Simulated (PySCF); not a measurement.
Isomers of C5H9ClSi2.

All values: CAM-B3LYP/def2-SVPD (PySCF) at PBE0-D3(BJ)/def2-SVP geometries, gas phase, one conformer each. Core orbitals are frozen in the response; Δα² is half the sum of the squared differences of the principal polarisabilities.

Question: Rank by dipole moment, lowest first.
A. `[CH3:1][C:2]#[C:3][SiH2:4]/[C:5]([Cl:6])=[CH:7]/[SiH3:8]` with C3–Si4–C5–Cl6 -179°
B. `[Cl:1][CH2:2][SiH:3]1[CH:4]=[CH:5][SiH2:6][CH:7]=[CH:8]1` with Cl1–C2–Si3–C4 60°, C2–Si3–C4–C5 -102°, C4–C5–Si6–C7 -12°, C5–Si6–C7–C8 12°, C2–Si3–C8–C7 102°
C. `[CH:1]#[C:2][C@@H:3]1[SiH2:4][CH2:5][Si@@H:6]1[CH2:7][Cl:8]` with C5–Si6–C7–Cl8 65°, C2–C3–Si4–C5 -138°, C3–Si4–C5–Si6 16°, Si4–C5–Si6–C7 94°, C2–C3–Si6–C5 139°
D. `[CH:1]#[C:2][Si@:3]1([Cl:4])[CH2:5][CH2:6][CH2:7][SiH2:8]1` with C2–Si3–C5–C6 -91°, Si3–C5–C6–C7 -53°, C5–C6–C7–Si8 53°, C6–C7–Si8–Si3 -26°
E. `[CH3:1][C:2]#[C:3][SiH2:4]/[C:5]([Cl:6])=[CH:7]\[SiH3:8]` with C3–Si4–C5–Cl6 179°

Answer: C (1.35 D), B (1.65 D), D (2.39 D), E (2.94 D), A (3.26 D).

Question: Rank by mean static polarisability, lowest first.
A. `[CH3:1][C:2]#[C:3][SiH2:4]/[C:5]([Cl:6])=[CH:7]\[SiH3:8]` with C3–Si4–C5–Cl6 179°
B. `[CH:1]#[C:2][Si@:3]1([Cl:4])[CH2:5][CH2:6][CH2:7][SiH2:8]1` with C2–Si3–C5–C6 -91°, Si3–C5–C6–C7 -53°, C5–C6–C7–Si8 53°, C6–C7–Si8–Si3 -26°
C. `[SiH3:1][CH2:2][Si:3]1([Cl:4])[CH:5]=[CH:6][CH:7]=[CH:8]1` with Si1–C2–Si3–Cl4 -65°

Answer: C (17.64 Å³), B (18.16 Å³), A (19.08 Å³).

Question: Rank by HOMO–LUMO gap, highest first.
A. `[CH:1]#[C:2][C@@H:3]1[SiH2:4][CH2:5][Si@@H:6]1[CH2:7][Cl:8]` with C5–Si6–C7–Cl8 65°, C2–C3–Si4–C5 -138°, C3–Si4–C5–Si6 16°, Si4–C5–Si6–C7 94°, C2–C3–Si6–C5 139°
B. `[SiH3:1][CH2:2][Si:3]1([Cl:4])[CH:5]=[CH:6][CH:7]=[CH:8]1` with Si1–C2–Si3–Cl4 -65°
C. `[CH:1]#[C:2][Si@:3]1([Cl:4])[CH2:5][CH2:6][CH2:7][SiH2:8]1` with C2–Si3–C5–C6 -91°, Si3–C5–C6–C7 -53°, C5–C6–C7–Si8 53°, C6–C7–Si8–Si3 -26°

Answer: A (8.92 eV), C (8.76 eV), B (7.45 eV).

All values together:

| SMILES | μ (D) | HOMO (eV) | LUMO (eV) | α (Å³) | Δα (Å³) | ΔSCF removal energy (eV) |
| --- | --- | --- | --- | --- | --- | --- |
| CC#C[SiH2]/C(Cl)=C/[SiH3] | 3.26 | -8.92 | -0.07 | 19.25 | 8.89 | 9.53 |
| CC#C[SiH2]/C(Cl)=C\[SiH3] | 2.94 | -8.88 | -0.19 | 19.08 | 10.25 | 9.50 |
| C#C[Si@]1(Cl)CCC[SiH2]1 | 2.39 | -8.57 | 0.19 | 18.16 | 3.46 | 9.17 |
| ClC[SiH]1C=C[SiH2]C=C1 | 1.65 | -9.06 | -0.04 | 17.72 | 5.74 | 9.70 |
| C#C[C@@H]1[SiH2]C[Si@@H]1CCl | 1.35 | -8.31 | 0.60 | 17.97 | 5.01 | 8.96 |
| [SiH3]C[Si]1(Cl)C=CC=C1 | 2.44 | -8.27 | -0.82 | 17.64 | 5.56 | 8.89 |

Conformers: `[CH3:1][C:2]#[C:3][SiH2:4]/[C:5]([Cl:6])=[CH:7]/[SiH3:8]` with C3–Si4–C5–Cl6 -179°; `[CH3:1][C:2]#[C:3][SiH2:4]/[C:5]([Cl:6])=[CH:7]\[SiH3:8]` with C3–Si4–C5–Cl6 179°; `[CH:1]#[C:2][Si@:3]1([Cl:4])[CH2:5][CH2:6][CH2:7][SiH2:8]1` with C2–Si3–C5–C6 -91°, Si3–C5–C6–C7 -53°, C5–C6–C7–Si8 53°, C6–C7–Si8–Si3 -26°; `[Cl:1][CH2:2][SiH:3]1[CH:4]=[CH:5][SiH2:6][CH:7]=[CH:8]1` with Cl1–C2–Si3–C4 60°, C2–Si3–C4–C5 -102°, C4–C5–Si6–C7 -12°, C5–Si6–C7–C8 12°, C2–Si3–C8–C7 102°; `[CH:1]#[C:2][C@@H:3]1[SiH2:4][CH2:5][Si@@H:6]1[CH2:7][Cl:8]` with C5–Si6–C7–Cl8 65°, C2–C3–Si4–C5 -138°, C3–Si4–C5–Si6 16°, Si4–C5–Si6–C7 94°, C2–C3–Si6–C5 139°; `[SiH3:1][CH2:2][Si:3]1([Cl:4])[CH:5]=[CH:6][CH:7]=[CH:8]1` with Si1–C2–Si3–Cl4 -65°.

Question: By how much does the ΔSCF value exceed −ε(HOMO) over the species that have both?

Answer: By 0.60 to 0.64 eV, 0.62 eV on average, over 6 species.

Run times: 6 timed runs behind this (TDDFT CAM-B3LYP/def2-SVPD; inputs of 17 atoms) took 2.7 to 13 min of wall time each (median 6.1 min), on one thread of Arm Neoverse N1 or Arm Neoverse V2. The hosts were shared with other jobs.
